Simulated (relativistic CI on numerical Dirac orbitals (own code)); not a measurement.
What each ingredient does to the levels of Ra LIV

Base calculation: Dirac-Coulomb-Breit CI, orbitals from a KLI potential per configuration, model QED (radiative potential, 1s self-energy scaled to tabulated hydrogen-like ionisation energies), unscaled Slater integrals.

CI space (outside the closed core [Ar] 3d10): 4s²4p⁵, 4s4p⁶, 4s²4p⁴4d, 4s²4p⁴4f, 4s4p⁵4d, 4s4p⁵4f, 4s²4p³4d4f, 4p⁶4d, 4s4p⁴4d², 4p⁶4f, 4s4p⁴4f², 4p⁵4d4f, 4s²4p⁴5s, 4s²4p⁴5p, 4s²4p³4f5s, 4p⁶5s, 4s4p⁴4d5s, 4s²4p⁴5d, 4s4p⁵5s, 4s²4p⁴5f, 4s4p⁵5p, 4s²4p⁴5g, 4p⁵4f5s, 4s4p⁵5d, 4s4p⁵5f, 4s²4p⁴6s, 4s4p⁵5g, 4s²4p³4d², 4s²4p²4d³, 4s²4p²4d²4f, 4s4p³4d³, 4s4p³4d²4f, 4s²4p²4d²5s, 4p⁵4d², 4p⁴4d³, 4p⁴4d²4f, 4p⁴4d²5s, 4p⁵4d5s, 4p⁴4d4f5s, 4p⁴4d5s², 4s²4p³5s², 4s²4p²4d5s², 4s²4p²4f5s², 4s4p³4d5s², 4s4p³4f5s². Double excitations out of closed p, d and f shells are left out; levels of such configurations are missing from the list, as are those of other unlisted configurations, and high levels can miss mixing partners. These lack a partner that the ground configuration has and come out too high: 4s²4p⁴5p, 4s²4p⁴5d, 4s4p⁵5s, 4s²4p⁴5f, 4s4p⁵5p.

Variants: (1) one mean potential for all configurations. Shifts of the energy above 4s²4p⁵ ²P°3/2, in eV, for the lowest level and the first level of each name with at least 55 % of one term (blank where a level changes its place among those of its configuration and J or its character, or is not in the variant):

| Level | Base | Δ(1) |
| --- | --- | --- |
| 4s²4p⁵ ²P°3/2 | 0.000 | 0.000 |
| 4s²4p⁴4d ²D3/2 | 217.559 | -0.035 |
| 4s²4p⁵ ²P°1/2 | 237.577 | +0.002 |
| 4s²4p⁴4d ⁴F9/2 | 251.831 | -0.037 |
| 4s²4p⁴4d ²P1/2 | 256.238 | -0.035 |
| 4s4p⁶ ²S1/2 | 385.001 | +0.022 |
| 4s²4p⁴4d ⁴D1/2 | 430.802 | -0.040 |
| 4s²4p⁴4d ²G7/2 | 443.415 | -0.040 |
| 4s²4p⁴4d ²G9/2 | 492.113 | -0.042 |

At this charge energies of transitions that change n are usually good to better than 1 %, and those within a shell (Δn = 0) to a few per cent.

Ionisation energy from the two ground configurations alone: base 3223.37 eV. The NIST ASD value (theoretical) is 3224 eV.

LS names give the leading component of a level, which can be under half, so a name can repeat, a term be missing and a line seem to break the LS rules.

Cost: of two timed runs behind this, the shorter needed 17 s of wall time and the longer 19 s, on one thread of AMD EPYC 7R43 (Zen 3). The hosts were shared, so the times are rough.
